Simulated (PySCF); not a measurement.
Field gradients from PBE0/pcSseg-1 densities (PySCF, non-relativistic) at GFN2-xTB geometries, isolated species, one conformer each; χzz is the principal value of largest magnitude, with Q(14N) = 0.02044 b, Q(17O) = −0.0256 b. Where η is near 1, a small change in the tensor can flip the sign of χzz. GFN2-xTB bond lengths can be off by several hundredths of an ångström, more for odd bonds, and the gradients follow them. With a basis this small, the couplings can be 20 % off.

Problem. Rank these 14N sites by the size of the quadrupole coupling, smallest first.
A. The nitrile nitrogen of `N#C/C=C/C(=O)CC[SiH3]`
B. The silicon-bound nitrogen of `CN[Si@@]1(P)C[SiH2][SiH2][SiH2]1`
C. The cyano nitrogen of `C=C(CC(C)=O)[SiH2]C#N`
D. The nitrile nitrogen of `N#C/C=C1\C[SiH2]CCO1`
E. The silicon-bound nitrogen of `C#CC#C[SiH2][SiH2]N`

Solution. D (4.374 MHz), E (4.605 MHz), A (4.793 MHz), B (5.105 MHz), C (5.403 MHz).

Problem. Rank these 17O sites by the size of the quadrupole coupling, smallest first.
A. The ketone oxygen of `C=C(CC(C)=O)[SiH2]C#N`
B. The alcohol oxygen of `N#C[Si@@H]1CC[C@]12C[C@H]2O`
C. The furan-type oxygen of `[SiH3]C/C=N/c1ccco1`

Solution. C (8.634 MHz), A (10.73 MHz), B (11.62 MHz).

All sites together:

| nucleus | site | Vzz (au) | η | χzz (MHz) |
| --- | --- | --- | --- | --- |
| 14N | the silicon-bound nitrogen of CN[Si@@]1(P)C[SiH2][SiH2][SiH2]1 | -1.063 | 0.31 | -5.105 |
| 14N | the nitrile nitrogen of N#C/C=C1\C[SiH2]CCO1 | -0.911 | 0.31 | -4.374 |
| 14N | the cyano nitrogen of C=C(CC(C)=O)[SiH2]C#N | -1.125 | 0.11 | -5.403 |
| 14N | the silicon-bound nitrogen of C#CC#C[SiH2][SiH2]N | -0.959 | 0.26 | -4.605 |
| 14N | the nitrile nitrogen of N#C/C=C/C(=O)CC[SiH3] | -0.998 | 0.10 | -4.793 |
| 17O | the ketone oxygen of C=C(CC(C)=O)[SiH2]C#N | -1.783 | 0.42 | 10.73 |
| 17O | the alcohol oxygen of N#C[Si@@H]1CC[C@]12C[C@H]2O | -1.933 | 0.92 | 11.62 |
| 17O | the furan-type oxygen of [SiH3]C/C=N/c1ccco1 | 1.435 | 0.10 | -8.634 |

Cost: 7 timed runs behind this (PBE0/pcSseg-1 NMR shielding; inputs of 14 to 22 atoms) took 18 to 89 s of wall time each (median 70 s), on one thread of various Arm Neoverse processors. The hosts were shared with other jobs, which can slow a run.
